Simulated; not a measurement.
Start from `[AlH2][c]1ccccc1` and change one atom or group to get `NCc1ccccc1`.

PBE0-D4/def2-TZVP geometries, multiplicity 1. Each molecule was computed in one conformer, which needn't be the lowest.

| property | `[AlH2][c]1ccccc1` |
| --- | --- |
| HOMO energy (PBE0/def2-TZVPP) / eV | -7.40 |
| LUMO energy (B3LYP/def2-TZVPP) / eV | -1.84 |
| HOMO–LUMO gap (B3LYP/def2-TZVPP) / eV | 5.33 |
| size of the dipole moment (B3LYP/def2-TZVPP) / D | 1.11 |
| LUMO energy (PBE0/def2-TZVPP) / eV | -1.65 |
| HOMO–LUMO gap (ωB97M-V/def2-TZVPP) / eV | 9.49 |

What does the change do to each property? (An estimate is asked.)

The program gave:
```tsv
property	`NCc1ccccc1`	shift
HOMO energy (PBE0/def2-TZVPP) / eV	-6.75	0.65
LUMO energy (B3LYP/def2-TZVPP) / eV	-0.48	1.36
HOMO–LUMO gap (B3LYP/def2-TZVPP) / eV	6.05	0.72
size of the dipole moment (B3LYP/def2-TZVPP) / D	1.18	0.07
LUMO energy (PBE0/def2-TZVPP) / eV	-0.28	1.37
HOMO–LUMO gap (ωB97M-V/def2-TZVPP) / eV	10.68	1.19
```

With PBE0 the HOMO rises by 0.65 eV and the LUMO rises by 1.37 eV, so the gap widens by about 0.72 eV. PBE moves the HOMO by 1.03 eV and ωB97M-V by 0.51 eV. Dipoles are sizes alone; their direction can turn.

Positive LUMOs are unbound, so they and the gaps depend on the basis.

B3LYP here is the variant with VWN-RPA as its local correlation; programs differ in this.

Wall-clock times of runs on species here (14 to 17 atoms): PBE0-D4/def2-TZVPP single point (2 runs), 3 to 4.2 s each on 2 to 4 threads, plus one NVIDIA H100 GPU for one of the runs; PBE0-D4/def2-TZVP vibrational analysis, 3.9 min on 4 threads. They ran on AMD EPYC 7R13 or Intel Xeon Platinum 8488C. The hosts and some GPUs were shared with other jobs. The program was a development build.
